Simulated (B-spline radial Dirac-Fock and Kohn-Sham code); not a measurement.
# Binding energies of Md⁶⁷⁺

System: the Md⁶⁷⁺ ion in the configuration 1s2 2s2 2p6 3s2 3p6 3d10 4s2 4p4; nuclear rms radius 5.8921 fm (A = 258).

The run's input, task.json:

```json
{"items": [{
  "Z": 101,
  "q": 67,
  "cfg": [[1, 0, 2], [2, 0, 2], [2, 1, 6], [3, 0, 2], [3, 1, 6], [3, 2, 10], [4, 0, 2], [4, 1, 4]],
  "A": 258,
  "rrms": 5.8921,
  "do": ["binding"]
}]}
```

Launch: `python xray_run.py task.json out`

The computed values come from a radial atomic solver: multi-electron Dirac-Fock with separately optimised hole states, Breit and Lamb-shift corrections added in first order. Electron correlation is not included. Energies are counted from the vacuum level. Subshells whose hole state is unreliable or did not converge are left out.

All terms are in eV, carry their sign (relaxation lowers the binding energy) and add up to the binding energy; ⟨r⟩ is the mean radius of the orbital in the initial state.

```
subshell  −ε (Koopmans)  relaxation    Gaunt  retardation      QED  binding energy  ⟨r⟩ (bohr)
      1s       151013.9      -68.68  -743.79        72.68  -359.14        149915.0       0.012
      2s        32915.0      -25.57   -97.59         8.08   -63.62         32736.3       0.049
   2p1/2        31977.7      -31.45  -159.92        13.52    -8.34         31791.5       0.039
      3s        11615.9       -5.39   -22.68         2.17   -15.41         11574.6       0.125
   3p1/2        11199.0       -6.40   -35.61         2.63    -2.56         11157.1       0.117
   3d3/2         9052.3       -6.56   -16.33         1.70     0.87          9032.0       0.117
   3d5/2         8759.0       -5.82   -11.94         1.87     0.18          8743.3       0.122
      4s         5610.8       -0.66    -7.95         0.90    -5.22          5597.9       0.251
      4p         5071.8       -0.64    -8.90         1.75    -0.93          5063.1       0.272
```

For the deepest level, K (1s), the Breit terms make up -0.448 % of the binding energy, QED -0.240 % and orbital relaxation -0.046 %.

Spin-orbit splittings: 3d 288.7 eV.

Going to the tabulated ground configuration of the next ion removes an electron from N2,3 (4p), computed at 5063.1 eV. NIST lists 4890 ± 40 eV as the ionisation energy of this species (theoretical), -173.07 eV from the computed value. Where a p, d or f shell is open in either ion the computed value averages over both j values and all terms, while the table refers to the lowest levels; that difference holds spin-orbit splitting (largest in heavy or highly charged ions), term energies where several electrons share open shells, and correlation, and it can reach 10 % or more.
